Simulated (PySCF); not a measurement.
Structure problem from calculated spectra and properties.

Formula: C6H4F2.

- Rotational structure: rotational constants A, B, C: 3.774, 1.763, 1.202 GHz [GFN2-xTB]
- NMR, other nuclei: isotropic shieldings of nuclei other than C and H, by class: 282 (2 F) ppm [GIAO PBE0/pcSseg-1]
- Dipole: 1.53 D [PBE0/pcSseg-1]
- 13C NMR: chemical shifts (computed TMS as zero) by class: 173.6 (2 C), 136.4 (1 C), 116.7 (2 C), 109.9 (1 C) ppm [GIAO PBE0/pcSseg-1]
- 1H NMR: chemical shifts (computed TMS as zero) by class: 7.62 (1 H), 7.13 (2 H), 7.09 (1 H) ppm [GIAO PBE0/pcSseg-1]

Electronic properties: PySCF, gas phase, density fitting. Levels stand in brackets. Isolated species at its GFN2-xTB geometry, gas phase. NMR classes are plain means over equivalent atoms (diastereotopic ones count apart unless rotation or inversion swaps them), as if these changed places fast.

Q: What is the compound? Reason from the data.

A: Numbering: `[F:1][c:2]1[cH:3][cH:4][cH:5][c:6]([F:7])[cH:8]1`. Its formula, C6H4F2, gives 4 degrees of unsaturation: 1 ring and 3 π bonds in the structure found (Kekulé form). 6 carbons fall into 4 classes; from least to most shielded: aromatic C–F carbon [C2/C6] (173.6 ppm, 2 C), aromatic CH carbon [C4] (136.4 ppm), aromatic CH carbon [C3/C5] (116.7 ppm, 2 C), aromatic CH carbon [C8] (109.9 ppm). Hydrogen classes from least to most shielded: 1 H on an aromatic CH carbon, C4 (7.62 ppm), 2 H on 2 aromatic CH carbons, C3/C5 (7.13 ppm), 1 H on an aromatic CH carbon, C8 (7.09 ppm). The other shieldings belong to: 282 ppm, aryl fluorine [F1/F7]. The optimised geometry has point group C2v and is an asymmetric top. Structure: `c1ccc(F)cc1F`. Computed isomers that give other values at the same levels: `Fc1ccc(F)cc1` (13C chemical shifts (computed TMS as zero) by class: 168.3 (2 C), 122.6 (4 C) ppm); `C#CCC#CC(F)F` (13C chemical shifts (computed TMS as zero) by class: 110.2 (1 C), 92.4 (1 C), 80.9 (1 C), 80.4 (1 C), 77.4 (1 C), 11.4 (1 C) ppm). The assignments are read from this structure; whether some other isomer fits the data as well wasn't checked.

Run times: 3 timed runs behind this (PBE0/pcSseg-1 NMR shielding; inputs of 12 atoms) took 14 to 36 s of wall time each, on one thread of Arm Neoverse N1 (where recorded). Some hosts were shared, so the times are rough.
